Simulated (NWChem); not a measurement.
|  | SMILES | formula | geometry optimised at |
|---|---|---|---|
| A | [S]=[Ti]([F])[CH3] | CH3FSTi | PBE0/def2-SVP |
| B | [SH][In]([Cl])[Cl] | InHSCl2 | PBE0/def2-SVP |
| C | [Cl][MoH4][Cl] | MoH4Cl2 | PBE0/def2-SVP |
| D | F[SiH2][SiH2][SiH3] | Si3H7F | PBE0/def2-SVP |

Question: Rank by dipole moment, lowest first, as NWChem gives it at SCAN/def2-SVP; def2 core potentials past Kr. Flexible species stand in one conformer each, which need not be the lowest.

Answer: C (0.73 D), D (1.27 D), B (1.86 D), A (4.13 D)
